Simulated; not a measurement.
A geometry optimisation was started from the structure below. Cl2GeH (intended: SMILES [Cl][GeH][Cl]), all coordinates scaled by 0.88.

```xyz
4

Cl    -0.7729    -1.4981    -0.1419
Ge     0.1577     0.0084     0.5464
Cl    -0.7644     1.5004    -0.1842
H      1.3796    -0.0106    -0.2203
```
Charge 0, spin multiplicity 2.

Question: What does the optimisation end at, by PBE0/def2-TZVP, unrestricted?

Answer: After 7 energy evaluations the energy has fallen by 42.7 kcal/mol and the intended bonds are there. The end point (Cs): minimum.

Final geometry:
```xyz
4

Cl    -0.8857    -1.7422    -0.1325
Ge     0.1880     0.0067     0.5133
Cl    -0.8728     1.7443    -0.1822
H      1.5705    -0.0086    -0.1986
```

At the end point <S²> = 0.75. Bonds are judged by distance (1.2 times the sum of covalent radii, 1.32 for bridging hydrogen, 1.5 where pieces are held stiffly; atoms across a flat four-ring of two O, N, S or halogen bridges, and doubly bridged s-block atoms, are not joined).
